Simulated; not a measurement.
Constitutional and geometric isomers with formula C3H4O. All species are isolated molecules in the gas phase. One relaxed conformer stands for each flexible species; it need not be the lowest. Strings in code marks are SMILES.

Quantity: electronic energy of isomers of C3H4O relative to `CC=C=O`, in eV.

Case: `C#COC`. Geometry of `C#COC` (neutral, multiplicity 1, Å):

```xyz
8

C      2.0789     0.2069    -0.1791
C      1.0172    -0.2807     0.0934
O     -0.1149    -0.8322     0.3997
C     -1.2861    -0.0607     0.0528
H      3.0248     0.6247    -0.4136
H     -1.2677     0.8949     0.5775
H     -1.3152     0.1023    -1.0249
H     -2.1371    -0.6552     0.3722
```

Q: Give the electronic energy of isomers of C3H4O relative to `CC=C=O` at the level frozen-core CCSD(T)/6-31g // B3LYP-D3(BJ)/def2-TZVP.

A: 1.80 eV.
